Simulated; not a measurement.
A made-up structure of C$_{2}$H$_{4}$AlCl, closed shell:

```tsv
atom	x (Å)	y (Å)	z (Å)
Al1	-0.1404	1.5343	-0.2150
C2	0.3492	-0.3211	-0.4669
C3	-0.0628	-1.1982	0.4438
Cl4	0.2692	-2.8941	0.3986
H5	0.3065	2.6477	-1.2495
H6	-1.0047	1.8719	1.0717
H7	0.9374	-0.7024	-1.2988
H8	1.0280	-1.1279	-0.3576
```

It is relaxed with PBE-D4/def2-SVP and then PBE0-D4/def2-TZVP. Atoms count as bonded within 1.22 times the sum of their covalent radii (H–H: 0.88 Å). The end point is not checked to be a true minimum.

(1) Does its bonding change? (A judgement: the text doesn't fix the answer.)

Results:

(1) By the calculation: Yes. Formed: Al1–C3, Al1–Cl4; broken: Al1–C2.

Where it ends: The first stage lowers the energy by 5.16 eV in 29 steps. It ends as C₂H₄AlCl ([CH2][C]1[AlH2][Cl]1):
```tsv
atom	x (Å)	y (Å)	z (Å)
Al1	-0.8399	1.1422	0.0422
C2	1.5901	-0.8919	-0.4370
C3	0.4326	-0.2896	-0.2651
Cl4	-1.0962	-1.3156	-0.3182
H5	-1.3936	1.9157	-1.2186
H6	-1.2045	1.4917	1.5386
H7	1.7037	-1.9562	-0.6092
H8	2.4902	-0.2862	-0.4063
```

Labels in which every atom is bracketed show which atoms are joined, not bond orders.

For scale, one of the runs: PBE0-D4/def2-TZVP relaxation, 160 basis functions, launched by `dft run in.yaml --threads 2 --pin off --events-out ev --progress --plain --max-ram 4352MiB`. Hardware: 2 CPU threads of an Arm Neoverse V1, shared host. Wall time about 30 s.
